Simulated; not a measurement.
Ideal-gas functions of B$_{2}$Cl$_{2}$H$_{4}$ (`[BH2-]1[Cl+][BH2-][Cl+]1`) at 500 K and 1 bar, from a frequency run at PBE0-D4/def2-TZVP.

Molar mass 96.56 g/mol, point group C2v (symmetry number 2), electronic degeneracy 1, moments of inertia 55.715, 152.764, 194.903 u Å². Harmonic wavenumbers (cm⁻¹, unscaled): 100, 284, 392, 512, 534, 579, 756, 784, 834, 846, 1001, 1089, 1154, 1166, 2612, 2617, 2726, 2728.

Use S(trans) = R[1.5 ln M + 2.5 ln T − 1.1517]; rotational temperatures θ = 24.2544 K / I; S(rot) = R[ln(√π/σ · √(T³/θAθBθC)) + 1.5]; for each mode x = 1.438777 ν̃/T, S = R[x/(eˣ − 1) − ln(1 − e⁻ˣ)] and H = RT x/(eˣ − 1); 1 cm⁻¹ = 0.0119627 kJ/mol; R = 8.31446 J/(mol·K).

Problem. By hand: the entropy, in J/(mol·K).

Solution. Translation 176.6. Rotation: θ = 0.4353, 0.1588, 0.1244 K, giving 108.7. Vibration, mode by mode: 18.70, 10.22, 7.74, 5.81, 5.52, 4.97, 3.32, 3.12, 2.78, 2.71, 1.90, 1.56, 1.34, 1.30, 0.04, 0.04, 0.03, 0.03, in all 71.1. Electronic 0.0. Sum 356.4 J/(mol·K).

Problem. By hand: H − E and G − E in kJ/mol, counted from the electronic energy.

Solution. Zero-point energy ½ × 20714 × 0.0119627 = 123.9; thermal vibration 20.3; translation, rotation and pV give 4 RT = 16.6. H − E = 160.8 kJ/mol, and G − E = 160.8 − 500 × 356.4/1000 = -17.4 kJ/mol.

Vibration gives 20 % of the entropy, 18.7 J/(mol·K) of it from the mode under 150 cm⁻¹: soft modes count most, and the harmonic formula is weakest for them.

Wall-clock times of runs on this molecule (8 atoms): PBE0-D4/def2-TZVP relaxation, 39 s; PBE0-D4/def2-TZVP vibrational analysis, 63 s. They ran on 2 threads of AMD EPYC 7R13. The hosts were shared with other jobs. The program was a development build.
